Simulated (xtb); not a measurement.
xtb input (GFN-FF):

```bash
xtb mol.xyz --gfnff --opt tight --chrg -2 --uhf 0
```
mol.xyz:
```
4

Li    -0.00000000    -0.00000000    -0.00000000
F      1.87520030    -0.00004519    -0.02881500
F     -0.93760611     1.62418276     0.01147264
F     -0.93759420    -1.62413757     0.01734236
```

End of the output:

```
         :::::::::::::::::::::::::::::::::::::::::::::::::::::
         ::                     SUMMARY                     ::
         :::::::::::::::::::::::::::::::::::::::::::::::::::::
         :: total energy              -2.063053641419 Eh    ::
         :: gradient norm              0.000000280256 Eh/a0 ::
         ::.................................................::
         :: bond energy               -0.075553278970 Eh    ::
         :: angle energy               0.000034471224 Eh    ::
         :: torsion energy             0.000000000000 Eh    ::
         :: repulsion energy           0.001448730939 Eh    ::
         :: electrostat energy        -1.988321843462 Eh    ::
         :: dispersion energy         -0.000661721151 Eh    ::
         :: HB energy                  0.000000000000 Eh    ::
         :: XB energy                  0.000000000000 Eh    ::
         :: bonded atm energy          0.000000000000 Eh    ::
         :: external energy            0.000000000000 Eh    ::
         :: add. restraining           0.000000000000 Eh    ::
         :: total charge              -2.000000000000 e     ::
         :::::::::::::::::::::::::::::::::::::::::::::::::::::

           -------------------------------------------------
          |                Property Printout                |
           -------------------------------------------------

molecular dipole:
                 x           y           z       tot (Debye)
 q only:        0.000       0.000      -0.000       0.000
           -------------------------------------------------
          |                Geometry Summary                 |
           -------------------------------------------------

      molecular mass/u    :       63.9352461
   center of mass at/Å    :       -0.0000000      -0.0000000       0.0000000
  moments of inertia/u·Å² :        0.1012653E+03   0.1012653E+03   0.2025305E+03
rotational constants/cm⁻¹ :        0.1664700E+00   0.1664700E+00   0.8323501E-01

optimized geometry written to: xtbopt.xyz

           -------------------------------------------------
          | TOTAL ENERGY               -2.063053641419 Eh   |
          | GRADIENT NORM               0.000000280256 Eh/α |
           -------------------------------------------------
########################################################################
[WARNING] Runtime exception occurred
-1- gfnff_setup: Could not read topology file.
########################################################################

------------------------------------------------------------------------
------------------------------------------------------------------------
 total:
 SCF:
 ANC optimizer:
```
